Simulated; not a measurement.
`CNB(F)F` + CH₃OH → `COB(F)F` + CH₃NH₂  (ligand exchange at a B–N bond)

Gas-phase electronic energies from the program, PBE0-D4/def2-TZVP geometries. CBS: MP2 limit from def2 TZ/QZ plus the TZ coupled-cluster correction, frozen cores. This one scheme is used for every species. DFT in def2-TZVPP. Each species was taken in one conformer, which may not be the lowest.

(1) Is it downhill or uphill in electronic energy at CCSD(T)/CBS, and by how much? (Estimate.)

(2) What do these levels give: r2SCAN0-D4, ωB97M-V, r2SCAN, r2SCANh, CCSD(T)/def2-SVP, CCSD/def2-TZVPP? (Best estimate.)

Largest T1 diagnostic among the species: 0.012.

## Answers

(1) The program gave: Downhill: ΔE = -0.12 eV.

(2) Computed: r2SCAN0-D4 -0.12, ωB97M-V -0.12, r2SCAN -0.12, r2SCANh -0.12, CCSD(T)/def2-SVP -0.17, CCSD/def2-TZVPP -0.13 eV.

At CCSD(T), def2-SVP lies −0.06 eV from the extrapolated value and def2-TZVPP −0.01 eV. In def2-TZVPP, CCSD(T) changes the Hartree–Fock value by +0.06 eV (the triples alone add +0.00 eV) and MP2 changes it by +0.07 eV. Leaving LDA and LC-ωPBE aside and taking each functional with its dispersion term where it has one, the values, not all of them listed here, spread over 0.08 eV, from B97M-V to PBE-D4.

Wall times of runs on species here (6 to 9 atoms): PBE-D4/def2-TZVPP single point (4 runs), 1.1 to 3.9 s each; r2SCAN0-D4/def2-TZVPP single point (4 runs), 1.9 to 4.8 s each; wB97M-V/def2-TZVPP single point (4 runs), 4.1 to 12 s each; PBE0-D4/def2-TZVP vibrational analysis (4 runs), 25 s to 2.9 min each. They ran on 2 threads (processor not recorded). The program was a development build.
